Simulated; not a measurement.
Kinetic energies: the exact non-interacting value of the Kohn-Sham orbitals and orbital-free approximations, in hartree. Species: Ra+ [Rn] 7s1; Al+ [Ne] 3s2; Ca+ [Ar] 4s1; Cu [Ar] 3d10 4s1; Sb4+ [Kr] 4d10 5s1. Method: non-relativistic Kohn-Sham, PBE, spin-polarised, spherical densities, point nucleus; computed with a radial shooting solver on a logarithmic mesh with Libxc functionals. Every spin shell is full or empty, so the densities are truly spherical. Functionals are evaluated on that one density, not self-consistently.

| functional | Ra+ | Al+ | Ca+ | Cu | Sb4+ |
|---|---|---|---|---|---|
| exact | 23093.1 | 241.635 | 676.466 | 1639.11 | 6309.72 |
| Thomas-Fermi | 22063 | 222.98 | 629.51 | 1533.3 | 5977.8 |
| TF + vW | 29979 | 379.53 | 1013.0 | 2351.9 | 8585.1 |
| TF + vW/5 | 23646 | 254.29 | 706.21 | 1697.0 | 6499.2 |
| APBEK | 23107 | 242.28 | 677.85 | 1638.3 | 6317.6 |
| Perdew 92 | 22944 | 240.41 | 672.20 | 1624.4 | 6268.0 |
| Thakkar | 22911 | 241.62 | 675.09 | 1629.7 | 6273.6 |
| PG1 | 25856 | 307.00 | 828.39 | 1946.1 | 7255.3 |
| DePristo-Kress | 23050 | 241.57 | 676.61 | 1635.5 | 6304.0 |

Run times: 5 timed runs behind this needed 0.18 to 0.46 s of wall time each (median 0.29 s), on one thread (processor not recorded).
